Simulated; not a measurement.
Consider the ligand exchange at the Si–O bond: `CO[Si](O)(F)Cl` + NH₃ → `N[Si](O)(F)Cl` + CH₃OH.

Gas-phase electronic energies from the program, PBE0-D4/def2-TZVP geometries. CCSD(T)/CBS adds triple-zeta CCSD(T) − MP2 to the extrapolated MP2 energy (def2 sets, frozen cores). This one scheme is used for every species. Functionals use def2-TZVPP. B3LYP here is the variant with VWN-RPA as its local correlation; programs differ in this. HSE06 is defined as in plane-wave codes. One conformer a species, not always the lowest.

```
             level  ΔE (kJ/mol)  difference from CCSD(T)/CBS
       LDA (SPW92)         36.1                         -7.3
            PBE-D4         38.1                         -5.3
         revPBE-D4         38.1                         -5.3
           BLYP-D4         44.2                          0.8
            B97M-V         45.7                          2.3
           PBE0-D4         38.7                         -4.7
          B3LYP-D4         44.4                          1.0
        r2SCANh-D4         42.8                         -0.6
        r2SCAN0-D4         42.5                         -0.9
          HSE06-D4         38.6                         -4.8
          BHLYP-D4         46.2                          2.8
      CAM-B3LYP-D4         44.5                          1.1
           ωB97X-V         42.6                         -0.8
           ωB97M-V         42.1                         -1.3
            B2PLYP         43.6                          0.2
          PBE-QIDH         40.5                         -2.9
               PBE         36.2                         -7.2
            revPBE         35.7                         -7.7
              BLYP         41.2                         -2.2
            r2SCAN         42.3                         -1.1
              PBE0         37.0                         -6.4
             B3LYP         41.7                         -1.7
           r2SCANh         42.0                         -1.4
           r2SCAN0         41.7                         -1.7
             HSE06         36.9                         -6.5
             BHLYP         43.7                          0.3
         CAM-B3LYP         42.6                         -0.8
RPA@PBE/def2-TZVPP         45.4                          2.0
       HF/def2-SVP         40.4                         -3.0
      MP2/def2-SVP         42.7                         -0.7
     CCSD/def2-SVP         42.5                         -0.9
  CCSD(T)/def2-SVP         43.1                         -0.3
     HF/def2-TZVPP         46.7                          3.3
SCS-MP2/def2-TZVPP         45.0                          1.6
   CCSD/def2-TZVPP         44.4                          1.0
CCSD(T)/def2-TZVPP         44.5                          1.1
     HF/def2-QZVPP         47.4                          4.0
    MP2/def2-QZVPP         43.7                          0.3
SCS-MP2/def2-QZVPP         44.4                          1.0
    CCSD/CBS(def2)         43.3                         -0.1
       CCSD(T)/CBS         43.4                            0
```

Problem. What do rigid-rotor, harmonic-oscillator terms from PBE0-D4/def2-TZVP frequencies (298.15 K, 1 bar) make of the CCSD(T)/CBS value? (Best estimate.)

Solution. Computed: ΔZPE = +1.6 kJ/mol, ΔH = +42.4 kJ/mol, ΔS = 3 J/(mol·K), ΔG = +41.4 kJ/mol.

Largest T1 diagnostic among the species: 0.011.

Leaving LDA and LC-ωPBE aside and taking each functional with its dispersion term where it has one, the values spread over 8.1 kJ/mol, from PBE-D4 to BHLYP-D4.

CCSD(T)/CBS has its own doubt, a few kJ/mol and more with outer-core shells, so smaller differences from it don't rank the levels.

Wall times of runs on species here (4 to 10 atoms): revPBE-D4/def2-TZVPP single point (4 runs), 0.56 to 2.7 s each on 2 to 4 threads; BHLYP-D4/def2-TZVPP single point (4 runs), 0.97 to 4.9 s each on 2 to 4 threads; LC-wPBE/def2-TZVPP single point (3 runs), 0.75 to 3.9 s each on 2 to 4 threads; B97M-V/def2-TZVPP single point (4 runs), 1.2 to 11 s each on 2 to 4 threads; MP2/def2-QZVPP single point (2 runs), 19 to 24 s each on 4 threads; PBE0-D4/def2-TZVP vibrational analysis (4 runs), 7.5 s to 3.1 min each on 2 to 4 threads. They ran on various AMD EPYC and Arm Neoverse processors (where recorded). Some hosts were shared, so the times are rough. The program was a development build.
